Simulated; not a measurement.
Harmonic frequencies (cm⁻¹) at PBE0-D4/def2-TZVP from the program: 89, 118, 202, 289, 345, 432, 482, 511, 620, 750, 828, 884, 916, 969, 990, 1002, 1139, 1186, 1230, 1303, 1358, 1415, 1443, 1502, 1539, 1649, 2576, 2674, 3067, 3132, 3168, 3269, 3659.

Each molecule was computed in one conformer, which needn't be the lowest.

Task: Which molecule is it?
A. `BC(=C)[SiH2]C`
B. `BC(CF)N=C`
C. `N=CBCCF`
D. `BC(=C)NCF`

Result: D.

Wall-clock times of runs on species here: PBE0-D4/def2-TZVP vibrational analysis (4 runs), 3.3 to 5.9 min each. They ran on 4 threads of various Arm Neoverse and Intel Xeon processors (where recorded). Some shared hosts; development build.
